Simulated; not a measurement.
Results of a calculation; reference values are marked as such.
The rubidium ion Rb3+, 34 electrons, occupied as [Ar] 3d10 4s2 4p4.

Code: a radial shooting solver on a logarithmic mesh with Libxc functionals. Model: Dirac Kohn-Sham, BLYP, spin-unpolarised, spherical densities, finite nucleus; open shells fill j = l - 1/2 first; Fermi nuclear charge, rms radius 4.2036 fm.

Energy parts (eV):
| part | energy |
|---|---|
| total | -81070.488 |
| kinetic | 83386.601 |
| electron-nucleus | -194561.978 |
| Hartree | 32832.355 |
| exchange-correlation | -2727.466 |

Orbitals (lengths in bohr, moments of r in powers of bohr; r(max) is where P^2 peaks; r(90%) holds 90 % of the orbital's charge):
orbital  occ.  eigenvalue (eV)  r(90%)   r(max)      <r>   <1/r>  small-component weight
1s1/2       2        -15067.26  0.0721  0.02628  0.04029   37.88                1.81e-02
2s1/2       2        -2043.275   0.275   0.1497   0.1776   8.503                3.61e-03
2p1/2       2        -1856.940   0.249   0.1173   0.1522   8.475                3.61e-03
2p3/2       4        -1796.102   0.255   0.1206   0.1563   8.163                3.51e-03
3s1/2       2        -332.9027   0.758   0.4509   0.5103   2.824                8.98e-04
3p1/2       2        -266.1431   0.779   0.4403   0.5113   2.713                8.46e-04
3p3/2       4        -256.9880   0.794   0.4492   0.5218   2.638                8.21e-04
3d3/2       4        -140.0717   0.850   0.3909   0.5218   2.406                7.04e-04
3d5/2       6        -138.5142   0.856   0.3936   0.5256   2.387                6.97e-04
4s1/2       2         -63.8044    2.03    1.234    1.391  0.9669                1.73e-04
4p1/2       2         -47.2463    2.31    1.352    1.557  0.8529                1.40e-04
4p3/2       2         -46.1612    2.35    1.377    1.585  0.8352                1.36e-04
4d3/2       0         -23.4435    3.39    1.847    2.224  0.5825                7.20e-05
4d5/2       0         -23.3440    3.41    1.857    2.234  0.5796                7.15e-05
5s1/2       0         -21.4925    4.60    3.052    3.245  0.4049                4.46e-05

The highest occupied level is 4p3/2 at -46.161 eV. The density falls to 0.001 e/bohr^3 at r = 3.22 bohr. For comparison, the ionisation energy in NIST's Atomic Spectra Database is 52.2 eV (semi-empirical). In exact Kohn-Sham theory the highest level is minus the ionisation energy, but local and semilocal functionals leave it too shallow, through self-interaction and a potential that decays too fast; potentials with the right tail come closer. The electron density at the nucleus is 5.497e+04 e/bohr^3. Summed over all electrons, <r^2> = 21.75 bohr^2, which gives a Langevin (diamagnetic) susceptibility term of -17.2 x 10^-6 cm^3/mol.

Beside tabulated values, note that spin-unpolarised runs miss the spin-polarisation part of the exchange energy of open shells.

The calculation behind this needed 0.09 s of wall time on one thread (processor not recorded).
